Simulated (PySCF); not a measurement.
Order these species by their calculated properties.

Each SMILES stands for a single optimised conformer of the isolated species, non-relativistic unless stated. Electronic properties by PySCF.

The conformers computed, where there is a choice (atom-mapped SMILES and torsion angles):
- `[O:1]=[S:2](=[O:3])([Cl:4])[C@@H:5]([F:6])[CH:7]([F:8])[F:9]`: O1–S2–C5–F6 -87°, S2–C5–C7–F8 49°
- `[CH3:1][C@@H:2]1[NH:3][C:4](=[O:5])[Si@H:6]1[NH2:7]`: H–N7–Si6–C4 35°, H–N7–Si6–C4 -104°
- `[CH2:1]=[C:2]([SiH3:3])[CH:4]([CH3:5])[CH3:6]`: C1–C2–C4–C5 120°
- `[F:1][CH:2]([F:3])[C:4]1=[CH:5][SiH2:6][C@H:7]1[Cl:8]`: F1–C2–C4–C5 116°
- `[F:1][Si:2]([SiH3:3])([SiH3:4])[NH:5][SiH3:6]`: F1–Si2–N5–Si6 180°
- `[CH3:1][CH2:2][C@@H:3]1[CH2:4][CH2:5][SiH2:6]1`: C1–C2–C3–C4 -67°

Problem. Rank by lowest singlet excitation, lowest first (TDDFT wB97X-D/def2-SVPD at GFN2-xTB geometries).
A. `C=C([SiH3])C(C)C`
B. `C[C@@H]1NC(=O)[Si@H]1N`
C. `F[Si]([SiH3])([SiH3])N[SiH3]`
D. `C[C@@H]1C[SiH2][C@@H]1C`
E. `O=S(=O)(Cl)[C@@H](F)C(F)F`
F. `FC(F)C1=C[SiH2][C@H]1Cl`

Solution. B (4.55 eV), C (4.89 eV), F (5.81 eV), E (6.09 eV), A (6.74 eV), D (6.95 eV).

Problem. By how much do the two ends of that ranking differ?

Solution. By 2.40 eV, between `C[C@@H]1C[SiH2][C@@H]1C` and `C[C@@H]1NC(=O)[Si@H]1N`.

Problem. Rank by HOMO energy, lowest first (wB97X-D/def2-SVPD at GFN2-xTB geometries).
A. `FC(F)C1=C[SiH2][C@H]1Cl`
B. `[C@@H](F)(S(=O)(=O)Cl)C(F)F`
C. `C[C@@H]1NC(=O)[Si@H]1N`
D. `C[C@@H]1C[SiH2][C@@H]1C`

Solution. B (-11.58 eV), A (-9.88 eV), D (-9.30 eV), C (-8.32 eV).

Problem. By how much do the two ends of that ranking differ?

Solution. By 3.26 eV, between `C[C@@H]1NC(=O)[Si@H]1N` and `O=S(=O)(Cl)[C@@H](F)C(F)F`.

Problem. Rank by electronic spatial extent ⟨r²⟩ about the centre of nuclear charge, lowest first (wB97X-D/def2-SVPD at GFN2-xTB geometries).
A. `C[C@H]1[Si@@H](C(N1)=O)N`
B. `FC(F)[C@@H](S(=O)(Cl)=O)F`
C. `[SiH3]C(=C)C(C)C`
D. `F[Si]([SiH3])([SiH3])N[SiH3]`
E. `FC(F)C1=C[SiH2][C@H]1Cl`
F. `CC[C@@H]1CC[SiH2]1`
G. `[C@@H]1(C)C[SiH2][C@@H]1C`

Solution. G (784 bohr²), C (860 bohr²), F (896 bohr²), A (951 bohr²), B (1406 bohr²), E (1426 bohr²), D (1644 bohr²).

Problem. Rank by lowest triplet excitation (Tamm–Dancoff), highest first (TDA wB97X-D/def2-SVPD at GFN2-xTB geometries).
A. `[Si]([SiH3])([SiH3])(F)N[SiH3]`
B. `O=S(=O)(Cl)[C@@H](F)C(F)F`
C. `C[C@@H]1NC(=O)[Si@H]1N`
D. `C[C@@H]1C[SiH2][C@@H]1C`
E. `FC(F)C1=C[SiH2][C@H]1Cl`

Solution. D (6.28 eV), B (5.45 eV), A (4.47 eV), E (4.36 eV), C (4.00 eV).

Problem. Rank by static isotropic polarisability, lowest first (wB97X-D/def2-SVPD at GFN2-xTB geometries).
A. `O=S(=O)(Cl)[C@@H](F)C(F)F`
B. `C1[SiH2][C@H](C)[C@@H]1C`
C. `N1[C@@H](C)[Si@H](N)C1=O`
D. `F[Si]([SiH3])([SiH3])N[SiH3]`

Solution. A (67.5 au), C (78.7 au), B (84.1 au), D (118.2 au).

Problem. By how much do the two ends of that ranking differ?

Solution. By 50.7 au, between `F[Si]([SiH3])([SiH3])N[SiH3]` and `O=S(=O)(Cl)[C@@H](F)C(F)F`.

Problem. Rank by smallest rotational constant, lowest first (GFN2-xTB).
A. `O=S(=O)(Cl)[C@@H](F)C(F)F`
B. `C[C@@H]1C[SiH2][C@@H]1C`
C. `C[C@@H]1NC(=O)[Si@H]1N`
D. `CC[C@@H]1CC[SiH2]1`

Solution. A (0.786 GHz), C (1.319 GHz), D (1.466 GHz), B (1.791 GHz).

Problem. Give the two extremes of that set in cm⁻¹.

Solution. `O=S(=O)(Cl)[C@@H](F)C(F)F`: 0.0262 cm⁻¹; `C[C@@H]1C[SiH2][C@@H]1C`: 0.0597 cm⁻¹.

Time and hardware: 7 timed runs behind this (TDDFT wB97X-D/def2-SVPD; inputs of 11 to 18 atoms) needed 48 s to 2.2 min of wall time each (median 80 s), on one thread of various Arm Neoverse and Intel Xeon processors (where recorded). Some hosts were shared with other jobs, which can slow a run.
